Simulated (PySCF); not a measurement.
Input for PySCF:
```python
from pyscf import gto, scf, dft, tdscf

mol = gto.M(
    atom='''
Ge   -0.00000000   -0.00000000   -1.10899717
Se    0.00000000    0.00000000    1.04376205
''',
    basis='6-31g',
    verbose=4,
)

mf = dft.RKS(mol)
mf.xc = 'b3lyp'
mf.kernel()
td = mf.TDDFT()
td.nstates = 5
td.kernel()
td.analyze()
```

What does this run give for the number of basis functions, total energy, HOMO energy, excitation energies found?


```json
{
 "number_of_basis_functions": "54",
 "total_energy": "-4477.941630 Ha",
 "HOMO energy": "-7.45 eV",
 "excitation_energies_found": "3.40, 3.72, 3.72, 3.82, 3.82 eV"
}
```
